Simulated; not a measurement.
The multiplicity was assumed; other spin states weren't computed. def2 core potentials replace the inner electrons of Rh. The geometry has D4h symmetry (within 0.05 Å) and had no frequency check at the DFT level, so a distortion to lower symmetry isn't ruled out.

Species: Rh2(HCO2)4 (charge 0, multiplicity 1).

Method: r2SCAN-D4/def2-SVP. No frequencies were computed at this level.

Input:
```yaml
crystal:
  periodic: [false, false, false]
  atoms:
    - { symbol: Rh, position_ang: [0.000663, -0.002037, 1.220581] }
    - { symbol: Rh, position_ang: [-0.000677, 0.00201, -1.220567] }
    - { symbol: O, position_ang: [2.027173, -0.003792, 1.122571] }
    - { symbol: O, position_ang: [2.025939, -0.000133, -1.124803] }
    - { symbol: C, position_ang: [2.570277, -0.002543, -0.001416] }
    - { symbol: H, position_ang: [3.676279, -0.003492, -0.002023] }
    - { symbol: O, position_ang: [0.002633, 2.024692, 1.127031] }
    - { symbol: O, position_ang: [0.001337, 2.028405, -1.120342] }
    - { symbol: C, position_ang: [0.00261, 2.570269, 0.004243] }
    - { symbol: H, position_ang: [0.003463, 3.67627, 0.006064] }
    - { symbol: O, position_ang: [-2.025954, 0.000186, 1.124828] }
    - { symbol: O, position_ang: [-2.027187, 0.003811, -1.122545] }
    - { symbol: C, position_ang: [-2.570292, 0.002605, 0.001442] }
    - { symbol: H, position_ang: [-3.676293, 0.003484, 0.00205] }
    - { symbol: O, position_ang: [-0.001327, -2.028431, 1.120363] }
    - { symbol: O, position_ang: [-0.002628, -2.024716, -1.12701] }
    - { symbol: C, position_ang: [-0.002531, -2.570293, -0.004222] }
    - { symbol: H, position_ang: [-0.003485, -3.676294, -0.006045] }
basis:
  gaussian: { orbitals: def2-svp }
hamiltonian:
  xc: r2scan
  dispersion: d4
relax:
  max_steps: 150
```

Output:

```
Functional definition: r2SCAN
2632 factors; their error is unknown
mean field evaluation 1: about -26575.6698 eV, gradient 8.5e1 eV
mean field evaluation 2: about -26554.4690 eV, gradient 1.4e2 eV
mean field evaluation 4: about -26587.9482 eV, gradient 1.2e1 eV
mean field evaluation 8: about -26588.2729 eV, gradient 1.9e-1 eV
mean field evaluation 16: about -26588.1571 eV, gradient 1.3e-3 eV
mean field -26588.15708764 eV, -977.0967508705 hartree, gradient 1.8e-5 eV, S^2 0.000000; 0 other end points of the search recorded, 0 dependent functions left out
reference -26588.15711347 eV, -977.0967518199 hartree; 63, 63 occupied and 187, 187 virtual orbitals, 2632 factors
relax step   1: F+E_penalty+E_count = -26588.39903533 eV  Δ(F+E_penalty+E_count) = +0.000e0 eV  max|allowed force component| = 1.544e0 eV/Å  Δτ_max = 0.0000 Å  (40 SCF iters, accepted)
these checks for a lower state are left out or cut short: starts, cluster_reference, orbital_swaps, neighbouring_geometries, increment
2632 factors; their error is unknown
mean field evaluation 32: about -26588.2564 eV, gradient 1.6e-5 eV
mean field -26588.25643400 eV, -977.1004017818 hartree, gradient 1.6e-5 eV, S^2 0.000000; 0 other end points of the search recorded, 0 dependent functions left out
reference -26588.25645997 eV, -977.1004027364 hartree; 63, 63 occupied and 187, 187 virtual orbitals, 2632 factors
relax step   2: F+E_penalty+E_count = -26588.49714515 eV  Δ(F+E_penalty+E_count) = -9.811e-2 eV  max|allowed force component| = 1.314e0 eV/Å  Δτ_max = 0.0607 Å  (35 SCF iters, accepted)
these checks for a lower state are left out or cut short: starts, cluster_reference, orbital_swaps, neighbouring_geometries, increment
2632 factors; their error is unknown
mean field -26588.29409805 eV, -977.1017859103 hartree, gradient 1.4e-5 eV, S^2 0.000000; 0 other end points of the search recorded, 0 dependent functions left out
reference -26588.29412397 eV, -977.1017868627 hartree; 63, 63 occupied and 187, 187 virtual orbitals, 2632 factors
relax step   3: F+E_penalty+E_count = -26588.53472585 eV  Δ(F+E_penalty+E_count) = -3.758e-2 eV  max|allowed force component| = 1.373e-1 eV/Å  Δτ_max = 0.0234 Å  (35 SCF iters, accepted)
these checks for a lower state are left out or cut short: starts, cluster_reference, orbital_swaps, neighbouring_geometries, increment
2632 factors; their error is unknown
mean field -26588.29392159 eV, -977.1017794256 hartree, gradient 1.6e-5 eV, S^2 0.000000; 0 other end points of the search recorded, 0 dependent functions left out
reference -26588.29394744 eV, -977.1017803753 hartree; 63, 63 occupied and 187, 187 virtual orbitals, 2632 factors
relax step   4: F+E_penalty+E_count = -26588.53478046 eV  Δ(F+E_penalty+E_count) = -5.461e-5 eV  max|allowed force component| = 1.025e-1 eV/Å  Δτ_max = 0.0050 Å  (35 SCF iters, accepted)
these checks for a lower state are left out or cut short: starts, cluster_reference, orbital_swaps, neighbouring_geometries, increment
2632 factors; their error is unknown
mean field -26588.29329375 eV, -977.1017563527 hartree, gradient 1.7e-5 eV, S^2 0.000000; 0 other end points of the search recorded, 0 dependent functions left out
reference -26588.29331964 eV, -977.1017573043 hartree; 63, 63 occupied and 187, 187 virtual orbitals, 2632 factors
relax step   5: F+E_penalty+E_count = -26588.53393336 eV  Δ(F+E_penalty+E_count) = +8.471e-4 eV  max|allowed force component| = 1.711e-1 eV/Å  Δτ_max = 0.0094 Å  (36 SCF iters, rejected (line search))
these checks for a lower state are left out or cut short: starts, cluster_reference, orbital_swaps, neighbouring_geometries, increment
2632 factors; their error is unknown
mean field -26588.29517588 eV, -977.1018255198 hartree, gradient 1.6e-5 eV, S^2 0.000000; 0 other end points of the search recorded, 0 dependent functions left out
reference -26588.29520176 eV, -977.1018264710 hartree; 63, 63 occupied and 187, 187 virtual orbitals, 2632 factors
relax step   6: F+E_penalty+E_count = -26588.53586318 eV  Δ(F+E_penalty+E_count) = -1.083e-3 eV  max|allowed force component| = 4.778e-4 eV/Å  Δτ_max = 0.0033 Å  (36 SCF iters, accepted)
2632 factors; their error is unknown
mean field evaluation 64: about -26576.0231 eV, gradient 8.4e1 eV
mean field -26588.29517588 eV, -977.1018255198 hartree, gradient 2.6e-5 eV, S^2 0.000000; 1 other end points of the search recorded, 0 dependent functions left out
reference -26588.29520176 eV, -977.1018264710 hartree; 63, 63 occupied and 187, 187 virtual orbitals, 2632 factors
Total energy: -26588.53588906 eV, -977.1106715661 hartree
Atom 0 at     0.000663    -0.001947     1.184263 Å, force    -0.000004     0.000005    -0.000144 eV/Å
Atom 1 at    -0.000652     0.001951    -1.184241 Å, force    -0.000003     0.000002     0.000144 eV/Å
Atom 2 at     2.034479    -0.003879     1.131263 Å, force     0.000206     0.000024     0.000223 eV/Å
Atom 3 at     2.033221    -0.000153    -1.133505 Å, force     0.000205     0.000034    -0.000229 eV/Å
Atom 4 at     2.594746    -0.002538    -0.001433 Å, force     0.000106     0.000150     0.000006 eV/Å
Atom 5 at     3.703166    -0.003535    -0.002050 Å, force     0.000094    -0.000129    -0.000001 eV/Å
Atom 6 at     0.002648     2.031980     1.135741 Å, force    -0.000057     0.000201     0.000230 eV/Å
Atom 7 at     0.001387     2.035708    -1.129026 Å, force    -0.000052     0.000199    -0.000226 eV/Å
Atom 8 at     0.002524     2.594739     0.004280 Å, force    -0.000066     0.000113    -0.000005 eV/Å
Atom 9 at     0.003502     3.703158     0.006104 Å, force     0.000121     0.000097     0.000002 eV/Å
Atom 10 at    -2.033209     0.000150     1.133527 Å, force    -0.000210    -0.000160     0.000228 eV/Å
Atom 11 at    -2.034466     0.003876    -1.131241 Å, force    -0.000210    -0.000159    -0.000219 eV/Å
Atom 12 at    -2.594732     0.002511     0.001455 Å, force    -0.000120     0.000304    -0.000007 eV/Å
Atom 13 at    -3.703151     0.003537     0.002072 Å, force    -0.000116    -0.000020     0.000000 eV/Å
Atom 14 at    -0.001393    -2.035702     1.129049 Å, force    -0.000061    -0.000215     0.000222 eV/Å
Atom 15 at    -0.002646    -2.031974    -1.135719 Å, force    -0.000068    -0.000217    -0.000219 eV/Å
Atom 16 at    -0.002557    -2.594732    -0.004258 Å, force     0.000478    -0.000116    -0.000002 eV/Å
Atom 17 at    -0.003530    -3.703150    -0.006082 Å, force    -0.000241    -0.000113    -0.000001 eV/Å
Dipole moment:    -0.000009    -0.000006     0.000000 e Å
```

Cost: about 5 core-minutes (a rough figure).
